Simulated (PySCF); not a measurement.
# `CCC1=C[SiH2][C@H]2C[C@@H]1C2`: 4 charge schemes on one density

C8H14Si.
Geometry (GFN2-xTB, Å), atoms numbered from 1 in this order:
```
atom  x, y, z in Å
C1     2.8103   -0.4654    0.4304
C2     1.9940    0.8156    0.2464
C3     0.5221    0.5166    0.2607
C4    -0.2653    0.8004    1.3007
Si5   -2.0851    0.3539    1.2311
C6    -2.1008   -0.4188   -0.5027
C7    -1.3338    0.5251   -1.4402
C8    -0.0400   -0.1580   -0.9585
C9    -0.9053   -1.3787   -0.5933
H10    2.5776   -0.9226    1.3897
H11    3.8753   -0.2457    0.3997
H12    2.5830   -1.1827   -0.3549
H13    2.2629    1.2800   -0.7067
H14    2.2402    1.5161    1.0474
H15    0.1649    1.2866    2.1666
H16   -2.4662   -0.6346    2.2472
H17   -2.9588    1.5314    1.2908
H18   -3.0582   -0.7935   -0.8628
H19   -1.4127    1.5965   -1.2584
H20   -1.5300    0.3222   -2.4932
H21    0.7335   -0.3162   -1.7126
H22   -0.9901   -2.0788   -1.4249
H23   -0.6223   -1.9224    0.3076
```

Density: PBE0/pcSseg-1 (PySCF); schemes: Mulliken, IAO, Hirshfeld and ESP-fitted. Isolated species at its GFN2-xTB geometry (one conformer only).

Tabulate the Mulliken, IAO, Hirshfeld and ESP-fitted charges.

In e:

| atom | environment | Mulliken | IAO | Hirshfeld | ESP-fitted |
| --- | --- | --- | --- | --- | --- |
| C1 | methyl carbon | -0.273 | -0.412 | -0.115 | -0.234 |
| C2 | allylic carbon | -0.126 | -0.254 | -0.066 | +0.134 |
| C3 | fully substituted alkene carbon | -0.244 | +0.051 | +0.030 | -0.244 |
| C4 | alkene CH carbon | -0.316 | -0.478 | -0.165 | -0.270 |
| Si5 | SiH2 silicon | +0.692 | +0.744 | +0.325 | +0.274 |
| C6 | sp3 carbon bound to silicon | -0.517 | -0.380 | -0.115 | +0.045 |
| C7 | four-membered-ring carbon | -0.060 | -0.251 | -0.071 | -0.417 |
| C8 | sp3 carbon at a ring junction | -0.281 | -0.123 | -0.028 | +0.322 |
| C9 | four-membered-ring carbon | -0.064 | -0.252 | -0.071 | -0.442 |
| H10 | methyl hydrogen | +0.117 | +0.143 | +0.039 | +0.078 |
| H11 | methyl hydrogen | +0.117 | +0.142 | +0.042 | +0.057 |
| H12 | methyl hydrogen | +0.116 | +0.137 | +0.039 | +0.060 |
| H13 | methylene hydrogen | +0.124 | +0.137 | +0.041 | +0.015 |
| H14 | methylene hydrogen | +0.114 | +0.138 | +0.041 | +0.013 |
| H15 | vinylic hydrogen | +0.080 | +0.142 | +0.033 | +0.155 |
| H16 | Si–H hydrogen | -0.083 | -0.129 | -0.083 | -0.080 |
| H17 | Si–H hydrogen | -0.083 | -0.129 | -0.083 | -0.080 |
| H18 | methine hydrogen | +0.124 | +0.134 | +0.032 | +0.059 |
| H19 | methylene hydrogen | +0.128 | +0.127 | +0.031 | +0.127 |
| H20 | methylene hydrogen | +0.112 | +0.135 | +0.040 | +0.128 |
| H21 | methine hydrogen | +0.082 | +0.123 | +0.035 | +0.023 |
| H22 | methylene hydrogen | +0.112 | +0.134 | +0.039 | +0.132 |
| H23 | methylene hydrogen | +0.129 | +0.126 | +0.031 | +0.142 |

Mean size of the charges over all atoms: IAO 0.210 e, Mulliken 0.178 e, ESP-fitted 0.154 e, Hirshfeld 0.069 e. Each set sums to the total charge, 0, to within 0.001 e. The IAO scheme projects the occupied orbitals on a minimal set of polarised atomic orbitals and counts the electrons in each atom's part of it.

Lowest charge. The schemes don't all agree: Mulliken C6 (-0.517); IAO C4 (-0.478); Hirshfeld C4 (-0.165); ESP-fitted C9 (-0.442).

Highest charge. The schemes don't all agree: Mulliken Si5 (+0.692); IAO Si5 (+0.744); Hirshfeld Si5 (+0.325); ESP-fitted C8 (+0.322).

How many electrons does the IAO scheme count on C7?

Z − q = 6 − (-0.251) = 6.251.

Sum the charges by element, for elements with more than one atom.

| element | atoms | Mulliken | IAO | Hirshfeld | ESP-fitted |
| --- | --- | --- | --- | --- | --- |
| C | 8 | -1.881 | -2.101 | -0.601 | -1.105 |
| H | 14 | +1.189 | +1.357 | +0.277 | +0.831 |

The PBE0/pcSseg-1 NMR shielding run behind this (23 atoms in its input) took 2.4 min of wall time on one thread of Intel Xeon at 2.5 GHz, with a peak memory of 1.1 GiB. The host was shared with other jobs, which can slow a run.
